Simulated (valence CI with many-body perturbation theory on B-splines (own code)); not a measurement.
# E1 line list for Ra LVII

Calculated by valence CI with perturbative core correlation (CI+MBPT): four valence electrons over a frozen Dirac-Fock core [Ar] 3d10, a basis of 11 s, 11 p, 10 d, 8 f, 5 g, 2 h functions for each j, with the one-electron correlation potential Σ1 (screened to all orders), the two-electron term Σ2, the three-electron term Σ3, Breit, model QED; selected single and double excitations, second order for the rest, scaled by the run's own slope (own B-spline code, finite nucleus).

No measured spectrum was set against this ion. As an estimate, large intervals hold to a few tenths of a per cent, small ones and those within an open d or f shell to about a per cent. Among the levels kept, up to 450 cm⁻¹ of a level comes from second order outside the variational space, and about a tenth of that is noise between levels of different J, which matters for small intervals.

Lines 1 to 50 of 586 in falling wavelength, among levels below 1165.2 eV, chosen from the strongest by gf and those to the six lowest levels. Wavelengths and rates use the calculated energies. Electric multipoles are in the length gauge, E1 and E2 with the static RPA response of the core. Weak lines are less certain than strong ones. Lines between different terms over intervals too small for the method are left out, as are lines whose strength nearly cancels. Where a level lies close to another of its J and parity, the split of strength between their lines is uncertain. The highest levels of a list are the least certain.

Levels are named by their leading jj configuration (3d3/2^4 stands for four electrons in 3d with j = 3/2), which in mixed levels can hold well under half, so a name can repeat and another be missing. Letters in brackets count levels of one name in rising energy.

| λ vac (nm) | Upper | Lower | A (s⁻¹) | log gf | Branch % |
| --- | --- | --- | --- | --- | --- |
| 13.03 | (4s^2 4p3/2^2) J=2 | (4s 4p1/2^2 4p3/2) J=1 | 6.24e+07 | -3.10 | 22.2 |
| 11.37 | (4s 4p1/2 4d3/2^2) J=3 | (4s^2 4d3/2^2) J=2 | 1.43e+10 | -0.71 | 1.0 |
| 10.89 | (4s^2 4p3/2^2) J=2 | (4s 4p1/2^2 4p3/2) J=2 | 6.93e+07 | -3.21 | 24.7 |
| 10.60 | (4s 4p1/2 4p3/2 4d3/2) J=4 | (4s^2 4p3/2 4d3/2) J=3 | 1.74e+10 | -0.58 | 28.8 |
| 10.52 | (4s 4p1/2 4d3/2 4d5/2) J=5 | (4s^2 4d3/2 4d5/2) J=4 | 2.04e+10 | -0.43 | 9.4 |
| 10.06 | (4s 4p1/2 4p3/2 4f5/2) J=4 [b] | (4s^2 4p3/2 4f5/2) J=3 | 1.23e+10 | -0.77 | 0.9 |
| 9.828 | (4s 4p1/2 4d3/2 4d5/2) J=3 [b] | (4s^2 4d3/2 4d5/2) J=3 | 1.56e+10 | -0.80 | 1.8 |
| 9.808 | (4s 4p1/2 4d5/2^2) J=5 | (4s^2 4d5/2^2) J=4 | 2.72e+10 | -0.37 | 1.9 |
| 9.779 | (4s 4p1/2 4p3/2 4f5/2) J=5 | (4s^2 4p3/2 4f7/2) J=4 | 1.47e+10 | -0.63 | 1.6 |
| 9.759 | (4s 4p1/2 4p3/2 4f7/2) J=6 | (4s^2 4p3/2 4f7/2) J=5 | 2.92e+10 | -0.27 | 7.9 |
| 9.688 | (4s 4p1/2 4p3/2 4f7/2) J=5 [b] | (4s^2 4p3/2 4f5/2) J=4 | 2.41e+10 | -0.43 | 4.5 |
| 9.663 | (4s 4p1/2 4p3/2 4d5/2) J=5 | (4s^2 4p3/2 4d5/2) J=4 | 2.58e+10 | -0.40 | 100.0 |
| 9.596 | (4s 4p1/2^2 4p3/2) J=2 | (4s^2 4p1/2 4p3/2) J=2 | 2.05e+10 | -0.85 | 46.6 |
| 9.516 | (4p1/2^2 4p3/2 4d5/2) J=4 | (4s 4p1/2 4p3/2 4d5/2) J=3 [c] | 1.84e+10 | -0.65 | 1.4 |
| 9.474 | (4s 4p1/2 4p3/2 4f5/2) J=4 [a] | (4s^2 4d3/2 4d5/2) J=4 | 1.43e+10 | -0.76 | 0.6 |
| 9.471 | (4s 4p1/2 4p3/2 4d5/2) J=4 [c] | (4s^2 4p3/2 4d5/2) J=3 | 1.77e+10 | -0.67 | 0.9 |
| 9.457 | (4s 4p1/2 4d5/2^2) J=3 [a] | (4s^2 4d5/2^2) J=2 | 1.89e+10 | -0.75 | 1.1 |
| 9.446 | (4s 4p1/2^2 4f5/2) J=3 | (4s^2 4p1/2 4f5/2) J=2 | 3.17e+10 | -0.53 | 6.3 |
| 9.440 | (4s 4p1/2 4p3/2^2) J=3 | (4s^2 4p3/2^2) J=2 | 2.44e+10 | -0.64 | 4.4 |
| 9.436 | (4p1/2^2 4p3/2 4d5/2) J=3 | (4s 4p1/2 4p3/2 4d5/2) J=2 [d] | 2.23e+10 | -0.68 | 1.1 |
| 9.426 | (4s 4p1/2 4p3/2 4f5/2) J=4 [d] | (4s^2 4p3/2 4f5/2) J=4 | 1.29e+10 | -0.81 | 0.8 |
| 9.419 | (4s 4p1/2^2 4d5/2) J=3 | (4s^2 4p1/2 4d5/2) J=3 | 2.18e+10 | -0.69 | 3.8 |
| 9.333 | (4s 4p1/2^2 4d5/2) J=3 | (4s^2 4p1/2 4d5/2) J=2 | 3.05e+10 | -0.55 | 5.3 |
| 9.248 | (4p1/2^2 4p3/2 4d5/2) J=3 | (4s 4p1/2 4p3/2 4d5/2) J=3 [d] | 2.59e+10 | -0.63 | 1.2 |
| 9.221 | (4s 4p1/2^2 4f7/2) J=4 | (4s^2 4p1/2 4f7/2) J=4 | 2.49e+10 | -0.54 | 7.3 |
| 9.208 | (4s 4p1/2^2 4p3/2) J=2 | (4s^2 4p1/2 4p3/2) J=1 | 2.35e+10 | -0.83 | 53.4 |
| 9.200 | (4s 4p1/2^2 4f7/2) J=4 | (4s^2 4p1/2 4f7/2) J=3 | 4.13e+10 | -0.33 | 12.1 |
| 9.194 | (4s 4p1/2 4p3/2 4f7/2) J=4 [b] | (4s^2 4p3/2 4f7/2) J=4 | 1.76e+10 | -0.70 | 1.8 |
| 9.184 | (4s 4p1/2 4p3/2 4d3/2) J=3 [c] | (4s^2 4p3/2 4d3/2) J=3 | 2.83e+10 | -0.60 | 0.9 |
| 9.103 | (4s 4p1/2^2 4d3/2) J=1 | (4s^2 4p1/2 4d3/2) J=2 | 4.77e+10 | -0.75 | 47.0 |
| 9.079 | (4p1/2^2 4p3/2 4d5/2) J=4 | (4s 4p1/2 4p3/2 4d5/2) J=4 [b] | 1.56e+10 | -0.76 | 1.2 |
| 9.041 | (4s 4p1/2 4d5/2^2) J=4 [b] | (4s^2 4d5/2^2) J=4 | 2.97e+10 | -0.49 | 1.6 |
| 9.037 | (4s 4p1/2 4p3/2 4d5/2) J=2 [c] | (4s^2 4p3/2 4d5/2) J=1 | 3.22e+10 | -0.70 | 1.3 |
| 9.029 | (4p1/2^2 4p3/2 4d3/2) J=2 | (4s 4p1/2 4p3/2 4d3/2) J=2 [b] | 2.94e+10 | -0.75 | 2.8 |
| 9.005 | (4p1/2^2 4p3/2 4d3/2) J=3 | (4s 4p1/2 4p3/2 4d3/2) J=3 [c] | 3.60e+10 | -0.51 | 1.9 |
| 8.992 | (4s 4p1/2^2 4f5/2) J=2 | (4s^2 4p1/2 4f5/2) J=3 | 4.84e+10 | -0.53 | 7.1 |
| 8.934 | (4s 4p1/2^2 4f7/2) J=3 | (4s^2 4p1/2 4f7/2) J=4 | 4.82e+10 | -0.39 | 12.6 |
| 8.914 | (4s 4p1/2^2 4f5/2) J=3 | (4s^2 4p1/2 4f5/2) J=3 | 2.94e+10 | -0.61 | 5.8 |
| 8.909 | (4s 4p1/2 4p3/2 4d5/2) J=2 [b] | (4s^2 4p3/2 4d5/2) J=2 | 2.70e+10 | -0.79 | 2.6 |
| 8.836 | (4s 4p1/2 4d5/2^2) J=3 [b] | (4s^2 4d5/2^2) J=4 | 3.93e+10 | -0.49 | 1.8 |
| 8.831 | (4p1/2^2 4p3/2 4d5/2) J=1 | (4s 4p1/2 4p3/2 4d5/2) J=2 [c] | 5.45e+10 | -0.72 | 2.5 |
| 8.820 | (4s 4p1/2 4p3/2 4f7/2) J=3 [d] | (4s^2 4p3/2 4f7/2) J=2 | 3.65e+10 | -0.53 | 1.5 |
| 8.805 | (4s 4p1/2 4d3/2 4d5/2) J=3 [d] | (4s^2 4d3/2 4d5/2) J=4 | 1.97e+10 | -0.80 | 0.6 |
| 8.781 | (4s 4p1/2^2 4d3/2) J=2 | (4s^2 4p1/2 4d3/2) J=2 | 3.42e+10 | -0.70 | 33.6 |
| 8.776 | (4s 4p1/2 4p3/2 4f7/2) J=4 [c] | (4s^2 4p3/2 4f5/2) J=4 | 1.83e+10 | -0.72 | 1.0 |
| 8.744 | (4p1/2^2 4p3/2 4d5/2) J=2 | (4s 4p1/2 4p3/2 4d5/2) J=2 [b] | 3.89e+10 | -0.65 | 2.4 |
| 8.741 | (4s 4p1/2 4p3/2 4f5/2) J=2 [c] | (4s^2 4p3/2 4f5/2) J=1 | 3.03e+10 | -0.76 | 1.1 |
| 8.736 | (4s 4p1/2^2 4d5/2) J=2 | (4s^2 4p1/2 4d5/2) J=3 | 5.27e+10 | -0.52 | 8.7 |
| 8.670 | (4s 4p1/2 4p3/2 4d5/2) J=3 [d] | (4s^2 4p3/2 4d5/2) J=3 | 3.13e+10 | -0.61 | 1.1 |
| 8.638 | (4s 4p1/2 4p3/2 4f7/2) J=4 [c] | (4s^2 4p3/2 4f7/2) J=3 | 1.70e+10 | -0.77 | 1.0 |

The run behind this took 2.5 min of wall time on one thread of Arm Neoverse V1. The host was shared, so the time is rough.
